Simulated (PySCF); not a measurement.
Computed with PBE0-D3(BJ)/def2-TZVP // PBE0-D3(BJ)/def2-SVP (PySCF). All species are isolated molecules in the gas phase. Delta-SCF ions had no search for a lower state. 

Reference species (SMILES): `C1=Cc2ccccc2C1` (neutral, multiplicity 1).

| Quantity | Result |
|---|---|
| vertical ionisation energy (Delta-SCF) | 7.99 eV |
| HOMO | -6.29 eV |

Changed species: `CB1C=Cc2ccccc21` (E = B(C); the reference has E = C).

Question: What does the change do to the vertical ionisation energy (Delta-SCF) and HOMO?

Answer: the vertical ionisation energy (Delta-SCF) rises by 0.05 eV, to 8.04 eV; the HOMO decreases by 0.09 eV, to -6.38 eV.
